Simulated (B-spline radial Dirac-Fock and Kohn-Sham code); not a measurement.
**Compton profile of Np³⁺**

System: Np³⁺, [Rn] 5f4.

Level of theory: the impulse approximation on configuration-average Dirac-Fock orbitals; a B-spline atomic structure program. pz is in atomic units of momentum; subshell profiles are per electron, for a selection of subshells; open shells are spread over both j values by their weights.

```
 pz   J total   J 2p3/2   J 3p1/2   J 3d3/2   J 6p3/2
  0     9.761    0.0150    0.0334    0.0240     0.420
0.2     9.686    0.0150    0.0334    0.0240     0.419
0.3     9.585    0.0150    0.0334    0.0240     0.415
0.4     9.435    0.0150    0.0334    0.0240     0.407
0.5     9.233    0.0150    0.0334    0.0240     0.392
0.6     8.982    0.0150    0.0334    0.0240     0.369
0.8     8.363    0.0150    0.0334    0.0240     0.302
  1     7.681    0.0150    0.0334    0.0240     0.221
1.2     7.042    0.0150    0.0334    0.0240     0.146
1.4     6.505    0.0150    0.0334    0.0240    0.0882
1.6     6.074    0.0150    0.0334    0.0240    0.0517
1.8     5.723    0.0150    0.0334    0.0240    0.0323
  2     5.419    0.0150    0.0334    0.0240    0.0240
2.5     4.718    0.0150    0.0334    0.0240    0.0211
  3     4.041    0.0150    0.0333    0.0240    0.0187
  4     2.992    0.0150    0.0330    0.0240   0.00747
  5     2.424    0.0150    0.0324    0.0240   0.00254
  7     1.802    0.0149    0.0301    0.0237   0.00188
 10     1.106    0.0147    0.0241    0.0224  0.000484
 15    0.5468    0.0137    0.0120    0.0174  0.000200
 20    0.3136    0.0120   0.00441    0.0111  9.20e-05
 30    0.1267   0.00757   0.00124   0.00328  1.43e-05
 40   0.06112   0.00407   0.00116  0.000873  1.27e-05
 60   0.02014   0.00101  0.000529  7.75e-05  4.03e-06
100  0.004796  8.07e-05  7.41e-05  2.05e-06    < 1e-6
```

J(0) = 9.761. The 6p3/2 subshell gives the largest part, 17 %.

Mean momentum ⟨p⟩ by subshell (a.u.): 1s1/2 114, 2s1/2 40.4, 2p1/2 52.3, 2p3/2 41.9, 3s1/2 20.0, 3p1/2 23.8, 3p3/2 20.6, 3d3/2 24.8, 3d5/2 23.8, 4s1/2 10.7, 4p1/2 12.0, 4p3/2 10.7, 4d3/2 12.1, 4d5/2 11.7, 4f5/2 12.8, 4f7/2 12.6, 5s1/2 5.33, 5p1/2 5.74, 5p3/2 5.13, 5d3/2 5.20, 5d5/2 5.02, 5f5/2 3.85, 5f7/2 3.76, 6s1/2 2.27, 6p1/2 2.32, 6p3/2 2.01.

Values without a named source are computed, but for edge energies of neutral atoms, which are taken from tables.
